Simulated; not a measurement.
Species: No44+. Configuration: [Kr] 4d10 4f12. All-electron calculation, scalar-relativistic Kohn-Sham, PBE, spin-unpolarised, spherical densities, point nucleus. Program: a radial shooting solver on a logarithmic mesh with Libxc functionals.

Radial electron density D(r) = 4 pi r^2 rho(r):

```
   r/bohr * D(r) (the largest magnitude, 206, reaches the edge; | marks zero)
0.0008982 |        *
 0.001013 |          *
 0.001142 |           *
 0.001287 |             *
 0.001452 |               *
 0.001637 |                 *
 0.001845 |                   *
 0.002081 |                     *
 0.002346 |                        *
 0.002645 |                          *
 0.002982 |                             *
 0.003362 |                               *
 0.003791 |                                  *
 0.004274 |                                    *
 0.004819 |                                      *
 0.005434 |                                       *
 0.006127 |                                        *
 0.006908 |                                        *
 0.007788 |                                        *
 0.008781 |                                       *
 0.009901 |                                     *
  0.01116 |                                    *
  0.01259 |                                   *
  0.01419 |                                  *
    0.016 |                                  *
  0.01804 |                                    *
  0.02034 |                                       *
  0.02293 |                                          *
  0.02586 |                                               *
  0.02916 |                                                   *
  0.03287 |                                                     *
  0.03706 |                                                      *
  0.04179 |                                                     *
  0.04712 |                                                 *
  0.05312 |                                              *
   0.0599 |                                           *
  0.06753 |                                          *
  0.07614 |                                             *
  0.08585 |                                                *
   0.0968 |                                                    *
   0.1091 |                                                    *
   0.1231 |                                                *
   0.1387 |                                          *
   0.1564 |                                   *
   0.1764 |                                *
   0.1989 |                                *
   0.2242 |                                  *
   0.2528 |                                    *
    0.285 |                                  *
   0.3214 |                            *
   0.3624 |                    *
   0.4086 |            *
   0.4606 |     *
   0.5194 |  *
   0.5856 |*
   0.6603 *
   0.7444 *
   0.8394 *
   0.9464 *
```

D(r) has 4 maxima, at r = 0.00680, 0.0362, 0.104, 0.253 bohr, and minima at 0.0145, 0.0649, 0.187 bohr, inside which lie 1.80, 10.75, 30.67 electrons.

The calculation behind this took 0.12 s of wall time on one thread (processor not recorded).
